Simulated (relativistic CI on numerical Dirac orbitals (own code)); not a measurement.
# Line list: Forbidden lines, Fm LVIII

Calculated at this level of theory: Dirac-Coulomb-Breit CI, separate exchange-only KLI orbitals for each configuration, model QED (radiative potential, 1s self-energy scaled to tabulated hydrogen-like ionisation energies), unscaled Slater integrals (own radial code, finite nucleus).

CI space (outside the closed core [Ar] 3d10): 4s²4p⁶4d⁷, 4s²4p⁶4d⁶4f, 4s²4p⁵4d⁸, 4s²4p⁵4d⁷4f, 4s4p⁶4d⁸, 4s4p⁶4d⁷4f, 4s²4p⁶4d⁶5s, 4s²4p⁶4d⁵4f5s, 4s²4p⁶4d⁶5p, 4s²4p⁵4d⁷5s, 4s²4p⁶4d⁶5f, 4p⁶4d⁸4f, 4s²4p⁶4d⁵5s5p, 4s²4p⁶4d⁶6s, 4s4p⁶4d⁷5s, 4p⁶4d⁹, 4p⁵4d¹⁰, 4p⁵4d⁹4f, 4s²4p⁶4d⁵5s², 4s²4p⁶4d⁴4f5s², 4s²4p⁵4d⁵4f5s², 4s4p⁶4d⁵4f5s², 4p⁶4d⁸5s, 4p⁵4d⁹5s, 4p⁵4d⁸4f5s, 4p⁶4d⁷5s², 4p⁶4d⁶4f5s², 4p⁵4d⁸5s², 4p⁵4d⁷4f5s². Double excitations out of closed p, d and f shells are left out; levels of such configurations are missing from the list, as are those of other unlisted configurations, and high levels can miss mixing partners.

| λ vac (Å) | Lower | Upper | Type | A (s⁻¹) | log gf |
| --- | --- | --- | --- | --- | --- |
| 118.91 | 4s²4p⁶4d⁷ ⁴P5/2 [7] | 4s²4p⁶4d⁷ ²D5/2 [18] | M1 | 2.69e+06 | -4.47 |
| 124.65 | 4s²4p⁶4d⁷ ²D5/2 [3] | 4s²4p⁶4d⁷ ²D3/2 [12] | M1 | 1.91e+06 | -4.75 |
| 129.08 | 4s²4p⁶4d⁷ ⁴F7/2 [4] | 4s²4p⁶4d⁷ ²G7/2 [17] | M1 | 2.16e+06 | -4.37 |
| 129.45 | 4s²4p⁶4d⁷ ²F5/2 [11] | 4s²4p⁶4d⁷ ²D5/2 [18] | M1 | 2.69e+06 | -4.39 |
| 132.49 | 4s²4p⁶4d⁷ ⁴F9/2 [1] | 4s²4p⁶4d⁷ ²H11/2 [9] | M1 | 3.74e+05 | -4.93 |
| 132.50 | 4s²4p⁶4d⁷ ⁴F5/2 [13] | 4s²4p⁶4d⁷ ²D3/2 [19] | M1 | 1.13e+07 | -3.93 |
| 134.76 | 4s²4p⁶4d⁷ ⁴F9/2 [5] | 4s²4p⁶4d⁷ ²G7/2 [17] | M1 | 2.95e+06 | -4.19 |
| 136.30 | 4s²4p⁶4d⁷ ⁴P3/2 [14] | 4s²4p⁶4d⁷ ²D3/2 [19] | M1 | 5.79e+06 | -4.19 |
| 137.06 | 4s²4p⁶4d⁷ ⁴F9/2 [5] | 4s²4p⁶4d⁷ ²H9/2 [15] | M1 | 4.20e+06 | -3.93 |
| 139.56 | 4s²4p⁶4d⁷ ⁴F7/2 [4] | 4s²4p⁶4d⁷ ⁴F5/2 [13] | M1 | 1.16e+07 | -3.69 |
| 140.45 | 4s²4p⁶4d⁷ ⁴F9/2 [1] | 4s²4p⁶4d⁷ ⁴F9/2 [5] | M1 | 4.38e+06 | -3.89 |
| 140.49 | 4s²4p⁶4d⁶4f ²L°17/2 [69] | 4s²4p⁶4d⁶4f ²M°17/2 [215] | M1 | 2.38e+06 | -3.90 |
| 142.99 | 4s²4p⁶4d⁷ ²D5/2 [3] | 4s²4p⁶4d⁷ ²F5/2 [11] | M1 | 1.59e+06 | -4.53 |
| 143.11 | 4s²4p⁶4d⁷ ²P1/2 [8] | 4s²4p⁶4d⁷ ⁴P1/2 [16] | M1 | 6.80e+06 | -4.38 |
| 144.94 | 4s²4p⁶4d⁶4f ²L°17/2 [69] | 4s²4p⁶4d⁶4f ²K°15/2 [210] | M1 | 2.48e+06 | -3.90 |
| 145.58 | 4s²4p⁶4d⁷ ²H11/2 [9] | 4s²4p⁶4d⁷ ²H9/2 [15] | M1 | 2.60e+06 | -4.08 |
| 145.94 | 4s²4p⁶4d⁷ ⁴P3/2 [6] | 4s²4p⁶4d⁷ ⁴P3/2 [14] | M1 | 5.92e+06 | -4.12 |
| 146.49 | 4s²4p⁶4d⁷ ²P3/2 [2] | 4s²4p⁶4d⁷ ²P1/2 [8] | M1 | 5.27e+06 | -4.47 |
| 147.20 | 4s²4p⁶4d⁷ ⁴F9/2 [1] | 4s²4p⁶4d⁷ ⁴F7/2 [4] | M1 | 7.21e+06 | -3.73 |
| 147.90 | 4s²4p⁶4d⁷ ²P3/2 [2] | 4s²4p⁶4d⁷ ⁴P5/2 [7] | M1 | 2.13e+06 | -4.38 |
| 148.18 | 4s²4p⁶4d⁷ ⁴P5/2 [7] | 4s²4p⁶4d⁷ ⁴P3/2 [14] | M1 | 5.61e+06 | -4.13 |
| 149.34 | 4s²4p⁶4d⁷ ²D3/2 [12] | 4s²4p⁶4d⁷ ²D5/2 [18] | M1 | 1.95e+06 | -4.41 |
| 149.81 | 4s²4p⁶4d⁶4f ⁴I°15/2 [35] | 4s²4p⁶4d⁶4f ²K°15/2 [111] | M1 | 1.39e+06 | -4.13 |
| 150.20 | 4s²4p⁶4d⁷ ²P3/2 [2] | 4s²4p⁶4d⁷ ⁴P3/2 [6] | M1 | 3.53e+06 | -4.32 |
| 150.55 | 4s²4p⁶4d⁷ ⁴P3/2 [6] | 4s²4p⁶4d⁷ ⁴F5/2 [13] | M1 | 1.52e+06 | -4.51 |
| 151.55 | 4s²4p⁶4d⁷ ²F7/2 [10] | 4s²4p⁶4d⁷ ²G7/2 [17] | M1 | 1.17e+06 | -4.49 |
| 153.32 | 4s²4p⁶4d⁶4f ⁴I°15/2 [35] | 4s²4p⁶4d⁶4f ²K°15/2 [105] | M1 | 3.87e+06 | -3.66 |
| 158.51 | 4s²4p⁶4d⁷ ²D5/2 [3] | 4s²4p⁶4d⁷ ⁴P5/2 [7] | M1 | 2.13e+06 | -4.32 |
| 161.16 | 4s²4p⁶4d⁷ ²D5/2 [3] | 4s²4p⁶4d⁷ ⁴P3/2 [6] | M1 | 3.85e+06 | -4.22 |
| 176.00 | 4s²4p⁶4d⁷ ²D5/2 [3] | 4s²4p⁶4d⁷ ⁴F7/2 [4] | M1 | 7.53e+05 | -4.55 |

Terms are leading LS components. Brackets give the number of a level in order of energy, since labels repeat. The list gives strong lines, with weight on those to low levels, among the lowest 400 of 10512 levels, so that lines to higher ones, which can be the strongest, are missing. Levels whose partners in the same complex of configurations lie outside the list can be far off, and so can their lines. Rates are taken at the computed energies, electric ones in the length gauge.

At this charge energies of transitions that change n are usually good to better than 1 %, and those within a shell (Δn = 0) to a few per cent.

LS names give the leading component of a level, which can be under half, so a name can repeat, a term be missing and a line seem to break the LS rules.

Run time: the calculation behind this took 20 s on one thread of Intel Xeon Platinum 8259CL (Skylake/Cascade Lake). The host was shared with other jobs.
